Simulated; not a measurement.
Eu, 63 electrons, occupied as [Kr] 4d10 4f7 5p6 6s2 7s2 (not the ground configuration).

All-electron calculation, Dirac Kohn-Sham, LDA (Slater exchange, Perdew-Wang correlation), spin-unpolarised, spherical densities, point nucleus; open shells fill j = l - 1/2 first. Program: a radial shooting solver on a logarithmic mesh with Libxc functionals.

Energy parts (eV):
total: -294999.50
kinetic: 320713.94
electron-nucleus: -723121.78
Hartree: 113802.39
exchange-correlation: -6394.05

Orbitals (lengths in bohr, moments of r in powers of bohr; <r^-3> diverges for s and p1/2):
orbital  occ.  eigenvalue (eV)      <r>      <r^2>  <r^-3>      <r^4>  small-component weight
1s1/2       2        -48294.88  0.02233  0.0006801       -  1.228e-06                5.49e-02
2s1/2       2        -7943.020  0.09465    0.01063       -  0.0001958                1.21e-02
2p1/2       2        -7539.311  0.07909   0.007729       -  0.0001214                1.22e-02
2p3/2       4        -6891.969  0.08582   0.008967    9380  0.0001579                1.13e-02
3s1/2       2        -1760.820   0.2494    0.07122       -   0.007676                3.81e-03
3p1/2       2        -1586.136   0.2390    0.06642       -   0.006996                3.75e-03
3p3/2       4        -1454.220   0.2519    0.07357    1972   0.008523                3.51e-03
3d3/2       4        -1150.946   0.2236    0.05890   330.6   0.006213                3.40e-03
3d5/2       6        -1122.207   0.2277    0.06091   295.0   0.006605                3.33e-03
4s1/2       2        -363.4534   0.5667     0.3628       -     0.1919                1.21e-03
4p1/2       2        -296.0261   0.5797     0.3827       -     0.2196                1.13e-03
4p3/2       4        -266.8210   0.6094     0.4227   437.1     0.2679                1.05e-03
4d3/2       4        -155.6424   0.6489     0.4889   61.74     0.3900                8.82e-04
4d5/2       6        -150.4071   0.6594     0.5048   54.33     0.4158                8.59e-04
5p1/2       2         -42.3156    1.490      2.508       -      9.484                2.19e-04
5p3/2       4         -37.9636    1.573      2.794   64.78      11.77                1.99e-04
4f5/2       6         -20.7395   0.8887      1.019   7.363      2.654                4.95e-04
4f7/2       1         -20.0849   0.8996      1.046   7.110      2.806                4.87e-04
6s1/2       2         -10.5183    3.276      12.03       -      211.9                5.30e-05
7s1/2       2          -2.1038    7.743      66.51       -       6179                1.07e-05

The highest occupied level is 7s1/2 at -2.104 eV. Summed over all electrons, <r^2> = 189.8 bohr^2, which gives a Langevin (diamagnetic) susceptibility term of -150 x 10^-6 cm^3/mol.

The calculation behind this took 0.17 s (wall time) on one thread (processor not recorded).
